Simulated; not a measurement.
Species: O IV. Configuration: [He] 2s2 2p1.

Method: scalar-relativistic Kohn-Sham, RPBE, spin-unpolarised, spherical densities, finite nucleus; Fermi nuclear charge, rms radius 2.6991 fm; computed with a radial shooting solver on a logarithmic mesh with Libxc functionals.

Energy parts (hartree):
total: -71.26972
kinetic: 71.25386
electron-nucleus: -157.45646
Hartree: 21.68493
exchange-correlation: -6.75204

Orbitals (lengths in bohr, moments of r in powers of bohr; <r^-3> diverges for s and p1/2; r(90%) holds 90 % of the orbital's charge):
[
 {"orbital": "1s", "occ.": "2", "eigenvalue (hartree)": "-21.58077", "<r>": "0.1988", "<r^-3>": "-", "<r^2>": "0.05334", "r(90%)": "0.356"},
 {"orbital": "2s", "occ.": "2", "eigenvalue (hartree)": "-2.92455", "<r>": "0.9768", "<r^-3>": "-", "<r^2>": "1.126", "r(90%)": "1.52"},
 {"orbital": "2p", "occ.": "1", "eigenvalue (hartree)": "-2.38286", "<r>": "0.9220", "<r^-3>": "8.377", "<r^2>": "1.046", "r(90%)": "1.51"}
]

The highest occupied level is 2p at -64.841 eV. Summed over all electrons, <r^2> = 3.404 bohr^2, which gives a Langevin (diamagnetic) susceptibility term of -2.7 x 10^-6 cm^3/mol. The electron density at the nucleus is 329.2 e/bohr^3 (large components only).

The calculation behind this took 0.05 s of wall time on one thread (processor not recorded).
